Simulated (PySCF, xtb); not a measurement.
Ga(Cl)3(NH3) anion (Cl3GaH3N), SMILES N.[Ga]([Cl])([Cl])[Cl] (of its parts, which are bonded in the computed structure), charge -1, multiplicity 2.

Harmonic wavenumbers (cm⁻¹) from GFN2-xTB run with xtb at its own minimum, in rising order: 23, 31, 33, 101, 109, 110, 144, 193, 194, 229, 283, 284, 1107, 1523, 1523, 3399, 3451, 3451.

Task: What does PBE0-D3(BJ)/def2-SVPD run with PySCF give at its own minimum? (Estimate from the structure and the level; the computed values follow.)

Result: 43, 43, 65, 154, 155, 155, 208, 251, 251, 340, 612, 612, 1037, 1595, 1595, 3473, 3643, 3643. Paired by order, the mean absolute difference is 102 cm⁻¹ and the zero-point energies are 23.1 and 25.6 kcal/mol.
